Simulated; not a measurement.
Species: C2HF3, charge 0, singlet. C2HF3 (1,1,2-trifluoroethene, SMILES C(F)=C(F)F).
B3LYP-D3(BJ)/def2-TZVP minimum from the program:
```
C
F 1 1.3161
C 1 1.3210 2 125.22
F 1 1.3216 2 111.84 3 -180.00
F 3 1.3421 1 120.66 2 0.00
H 3 1.0779 1 123.25 2 -180.00
```
Charge 0, spin multiplicity 1.

Property: atomisation energy (electronic, to ground-state atoms), in kcal/mol. Radicals and triplets start from unrestricted determinants; spin-orbit coupling is neglected. CBS(X,Y): correlation extrapolated as X^-3, Hartree-Fock from the larger set. A bracket is a step between two methods taken in the basis named. The functionals are non-relativistic, so their misses hold any scalar relativity. 'core' is core correlation in cc-pwCVTZ, 'X2C' scalar relativity in cc-pVTZ-DK, both at CCSD(T). For partners of very few electrons the exact lower level stands in for a higher one.

CCSD(T)/CBS(cc-pVTZ,cc-pVQZ) + [CCSDT(Q) - CCSD(T)]/cc-pVDZ + core + X2C gives 585.1 kcal/mol.

How far off this value is PBE/def2-TZVPD, in which direction, and which of these levels come nearer: PBE0/def2-TZVPD, wB97M-V/def2-TZVPD, CCSD(T)/CBS(cc-pVTZ,cc-pVQZ) + core + X2C?

PBE gives 616.9 kcal/mol, 31.8 kcal/mol above it. Differences of the others: PBE0/def2-TZVPD 4.2; wB97M-V/def2-TZVPD 1.4; CCSD(T)/CBS(cc-pVTZ,cc-pVQZ) + core + X2C -1.0 kcal/mol. Nearer than PBE: PBE0/def2-TZVPD, wB97M-V/def2-TZVPD, CCSD(T)/CBS(cc-pVTZ,cc-pVQZ) + core + X2C.
